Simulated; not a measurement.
Species: Bk III. Configuration: [Rn] 5f9.

Calculated with a radial shooting solver on a logarithmic mesh with Libxc functionals: scalar-relativistic Kohn-Sham, revPBE, spin-polarised, spherical densities, finite nucleus; open shells are filled with parallel spins first (spin-orbit coupling, left out, can overturn this in heavy ions); Fermi nuclear charge, rms radius 5.82 fm (estimated from 0.836 A^(1/3) + 0.57 fm).

Energy parts (Ry):
total: -64096.3163
kinetic: 77083.4091
electron-nucleus: -163728.1422
Hartree: 23588.9725
exchange-correlation: -1040.5556

Orbitals (lengths in bohr, moments of r in powers of bohr; <r^-3> diverges for s and p1/2):
orbital,occ.,eigenvalue (Ry),<1/r>,<r>,<r^-3>
1s up,1,-9707.299,135.3,0.01260,-
1s down,1,-9707.299,135.3,0.01260,-
2s up,1,-1853.736,31.93,0.05284,-
2s down,1,-1853.735,31.93,0.05284,-
2p up,3,-1510.678,25.86,0.04999,59690
2p down,3,-1510.677,25.86,0.04999,59690
3s up,1,-476.6752,11.71,0.1365,-
3s down,1,-476.6312,11.71,0.1365,-
3p up,3,-382.5931,10.02,0.1419,14780
3p down,3,-382.5465,10.02,0.1419,14790
3d up,5,-307.3510,9.236,0.1295,1561
3d down,5,-307.3146,9.237,0.1295,1561
4s up,1,-125.8492,5.129,0.2939,-
4s down,1,-125.8216,5.128,0.2939,-
4p up,3,-95.16935,4.448,0.3188,3999
4p down,3,-95.14693,4.448,0.3188,3997
4d up,5,-66.53538,4.016,0.3298,389.0
4d down,5,-66.51026,4.016,0.3298,388.9
4f up,7,-37.03669,3.677,0.3214,88.89
4f down,7,-36.99529,3.677,0.3214,88.88
5s up,1,-29.33931,2.351,0.6019,-
5s down,1,-29.20411,2.356,0.6009,-
5p up,3,-19.63659,2.010,0.6805,998.5
5p down,3,-19.46048,2.016,0.6790,1006
5d up,5,-10.02990,1.681,0.7904,80.70
5d down,5,-9.81865,1.687,0.7886,81.39
5f up,7,-1.37364,1.109,1.209,8.943
5f down,2,-1.16808,1.088,1.249,8.672
6s up,1,-5.10452,0.9984,1.326,-
6s down,1,-4.90618,0.9892,1.336,-
6p up,3,-2.83495,0.7769,1.660,153.3
6p down,3,-2.69211,0.7630,1.686,146.0

The highest occupied level is 5f down at -15.892 eV. For comparison, the ionisation energy in NIST's Atomic Spectra Database is 21.6 eV (semi-empirical). In exact Kohn-Sham theory the highest level is minus the ionisation energy, but local and semilocal functionals leave it too shallow, through self-interaction and a potential that decays too fast; potentials with the right tail come closer. The density falls to 0.001 e/bohr^3 at r = 3.61 bohr. Summed over all electrons, <r^2> = 54.63 bohr^2, which gives a Langevin (diamagnetic) susceptibility term of -43.3 x 10^-6 cm^3/mol. The spin density at the nucleus is -14.04 e/bohr^3 (1s 0.04, 2s -2.36, 3s -18.79, 4s 18.18, 5s -67.07, 6s 55.96). The electron density at the nucleus is 1.055e+07 e/bohr^3 (large components only). Spin moment in Bohr magnetons: 5.

Timing: the calculation behind this took 0.37 s of wall time on one thread (processor not recorded).
